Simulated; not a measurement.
Ac+, configuration [Rn] 6d0.5 7s1 7p0.5 (fractional occupations, a model configuration). All-electron calculation, scalar-relativistic Kohn-Sham, PBE, spin-polarised, spherical densities, point nucleus; open shells are filled with parallel spins first (spin-orbit coupling, left out, can overturn this in heavy ions). Program: a radial shooting solver on a logarithmic mesh with Libxc functionals.

Normalised radial functions P(r) = r R(r), r in bohr:

| r | 6p down | 6d up | 7s down |
|---|---|---|---|
| 0.000662 | 0.0009 | 0.0000 | 0.0172 |
| 0.0007831 | 0.0012 | 0.0000 | 0.0193 |
| 0.000919 | 0.0016 | 0.0000 | 0.0215 |
| 0.001078 | 0.0020 | 0.0000 | 0.0238 |
| 0.001276 | 0.0027 | 0.0000 | 0.0265 |
| 0.001497 | 0.0034 | 0.0000 | 0.0292 |
| 0.001757 | 0.0044 | 0.0000 | 0.0320 |
| 0.002078 | 0.0058 | 0.0000 | 0.0350 |
| 0.002439 | 0.0075 | 0.0001 | 0.0379 |
| 0.002862 | 0.0096 | 0.0001 | 0.0406 |
| 0.003385 | 0.0126 | 0.0001 | 0.0433 |
| 0.003973 | 0.0161 | 0.0002 | 0.0454 |
| 0.0047 | 0.0208 | 0.0003 | 0.0469 |
| 0.005515 | 0.0265 | 0.0005 | 0.0474 |
| 0.006472 | 0.0335 | 0.0008 | 0.0466 |
| 0.007656 | 0.0426 | 0.0012 | 0.0440 |
| 0.008984 | 0.0530 | 0.0019 | 0.0394 |
| 0.01054 | 0.0653 | 0.0028 | 0.0325 |
| 0.01247 | 0.0803 | 0.0043 | 0.0223 |
| 0.01464 | 0.0960 | 0.0064 | 0.0098 |
| 0.01718 | 0.1125 | 0.0093 | -0.0052 |
| 0.02032 | 0.1294 | 0.0138 | -0.0229 |
| 0.02384 | 0.1429 | 0.0197 | -0.0402 |
| 0.02798 | 0.1511 | 0.0277 | -0.0560 |
| 0.0331 | 0.1503 | 0.0388 | -0.0679 |
| 0.03884 | 0.1366 | 0.0520 | -0.0715 |
| 0.04558 | 0.1069 | 0.0679 | -0.0646 |
| 0.05392 | 0.0566 | 0.0864 | -0.0439 |
| 0.06327 | -0.0077 | 0.1038 | -0.0120 |
| 0.07425 | -0.0812 | 0.1180 | 0.0278 |
| 0.08784 | -0.1543 | 0.1247 | 0.0690 |
| 0.1031 | -0.2012 | 0.1180 | 0.0958 |
| 0.1219 | -0.2054 | 0.0921 | 0.0977 |
| 0.1431 | -0.1524 | 0.0473 | 0.0671 |
| 0.1679 | -0.0448 | -0.0141 | 0.0076 |
| 0.1986 | 0.1024 | -0.0859 | -0.0682 |
| 0.2331 | 0.2312 | -0.1450 | -0.1252 |
| 0.2735 | 0.2966 | -0.1757 | -0.1390 |
| 0.3236 | 0.2547 | -0.1602 | -0.0906 |
| 0.3797 | 0.1043 | -0.0948 | 0.0058 |
| 0.4456 | -0.1136 | 0.0103 | 0.1162 |
| 0.5271 | -0.3326 | 0.1363 | 0.1945 |
| 0.6186 | -0.4448 | 0.2363 | 0.1915 |
| 0.726 | -0.4038 | 0.2836 | 0.1012 |
| 0.8588 | -0.1903 | 0.2538 | -0.0584 |
| 1.008 | 0.1212 | 0.1486 | -0.2133 |
| 1.183 | 0.4493 | -0.0132 | -0.3078 |
| 1.399 | 0.7177 | -0.2101 | -0.2958 |
| 1.642 | 0.8425 | -0.3881 | -0.1711 |
| 1.927 | 0.8268 | -0.5266 | 0.0346 |
| 2.279 | 0.6915 | -0.6088 | 0.2772 |
| 2.674 | 0.5075 | -0.6221 | 0.4716 |
| 3.164 | 0.3188 | -0.5770 | 0.5910 |
| 3.713 | 0.1787 | -0.4935 | 0.6064 |
| 4.357 | 0.0858 | -0.3851 | 0.5293 |
| 5.154 | 0.0326 | -0.2638 | 0.3851 |
| 6.048 | 0.0104 | -0.1627 | 0.2424 |
| 7.097 | 0.0027 | -0.0883 | 0.1313 |
| 8.396 | 0.0005 | -0.0397 | 0.0583 |
| 9.853 | 0.0001 | -0.0154 | 0.0225 |
| 11.56 | 0.0000 | -0.0048 | 0.0071 |
| 13.68 | 0.0000 | -0.0011 | 0.0016 |
| 16.05 | 0.0000 | -0.0002 | 0.0003 |

6p down: eigenvalue -26.790 eV, 4 radial nodes at r = 0.0622, 0.177, 0.411, 0.950 bohr, <r> = 1.95 bohr, 90 % of the charge inside 2.81 bohr. 6d up: eigenvalue -8.638 eV, 3 radial nodes at r = 0.162, 0.439, 1.17 bohr, <r> = 3.13 bohr, 90 % of the charge inside 4.72 bohr. 7s down (empty): eigenvalue -8.598 eV, 6 radial nodes at r = 0.0163, 0.0665, 0.171, 0.377, 0.811, 1.88 bohr, <r> = 3.84 bohr, 90 % of the charge inside 5.44 bohr.

Time and hardware: the run behind this needed 0.48 s (wall time) on one thread of Arm Neoverse N1. The host was shared with other jobs.
